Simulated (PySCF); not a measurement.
B(H)2(OH)(HNMe2) (C₂H₁₀BNO), SMILES BO.CNC (of its parts, which are bonded in the computed structure), neutral, multiplicity 1.

Geometry optimised at PBE0-D3(BJ)/def2-SVP. The structure was generated by enumeration; whether it is a known compound was not checked.

The numbers are results of B3LYP/def2-TZVP run with PySCF, not measurements.

Gas-phase values at a fixed geometry.

### Question
Estimate the frontier levels, gap, dipole moment and polarisability. (An estimate is asked for; the answer gives what the named calculation found.)

### Answer

| Property | Value |
|---|---|
| highest occupied level | -6.77 eV |
| lowest empty level | 0.35 eV |
| orbital gap | 7.12 eV |
| dipole moment | 4.64 D |
| quadrupole, principal values (traceless, Buckingham form, about the centre of nuclear charge) | -6.90, -1.65, 8.55 D·Å |
| mean static polarisability | 55.5 bohr³ (8.22 Å³) |
| polarisability, principal values | 50.0, 57.2, 59.2 bohr³ |
